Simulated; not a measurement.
Reactions of `C[SiH](S)CS`.

Isolated molecules relaxed with PBE0-D4/def2-TZVP; ΔE leaves out vibrations. CCSD(T)/CBS adds triple-zeta CCSD(T) − MP2 to the extrapolated MP2 energy (def2 sets, frozen cores). This one scheme is used for every species. DFT in def2-TZVPP. Scalar relativity is left out up to krypton. One conformer a species, not always the lowest.

```csv
reaction,CCSD(T)/CBS(def2) (eV)
`C[SiH](S)CS` + `B[SiH2][SiH3]` → `B[SiH](C)S` + `[SiH3][SiH2]CS`,0.21
`C[SiH](S)CS` + `CC(C)(C)S` → `CSC(C)(C)C` + `SC[SiH2]S`,0.55
`C[SiH](S)CS` + `[CH3][Zn][NH2]` → `C[SiH](N)S` + `[CH3][Zn][CH2]S`,?
`C[SiH](S)CS` + `O[SiH2]N[SiH2]Cl` → `CO[SiH2]N[SiH2]Cl` + `SC[SiH2]S`,1.05
`C[SiH](S)CS` + H–F → `C[SiH](F)S` + CH₃SH,?
`C[SiH](S)CS` + `O=CS[SiH3]` → `C[SiH](S)C=O` + `[SiH3]SCS`,?
`C[SiH](S)CS` + `C=CC(=O)O` → `C=C[SiH](C)S` + `O=C(O)CS`,0.13
`C[SiH](S)CS` → `C[SiH2]CSS`,0.98
`C[SiH](S)CS` + H–F → `C[SiH](S)CF` + H₂S,0.65
`C[SiH](S)CS` + `[CH3][AlH2]` → `[CH3][AlH][SiH](C)S` + CH₃SH,0.04
```

(1) Fill in the missing values. (Estimate.)

Largest T1 diagnostic: 0.017, for `O=CS[SiH3]`.

Answers

(1) Computed: `C[SiH](S)CS` + `[CH3][Zn][NH2]` → `C[SiH](N)S` + `[CH3][Zn][CH2]S`: -0.17 eV; `C[SiH](S)CS` + H–F → `C[SiH](F)S` + CH₃SH: -1.44 eV; `C[SiH](S)CS` + `O=CS[SiH3]` → `C[SiH](S)C=O` + `[SiH3]SCS`: +0.77 eV.

Wall times of runs on species here (2 to 18 atoms): PBE0-D4/def2-TZVPP single point (26 runs), 0.15 to 8.5 s each on 2 to 4 threads, plus one NVIDIA H100 GPU for 2 of the runs; PBE0-D4/def2-TZVP vibrational analysis (16 runs), 1.2 s to 6.3 min each on 2 to 4 threads. They ran on various AMD EPYC, Arm Neoverse and Intel Xeon processors (where recorded). Some hosts and some GPUs were shared with other jobs. The program was a development build.
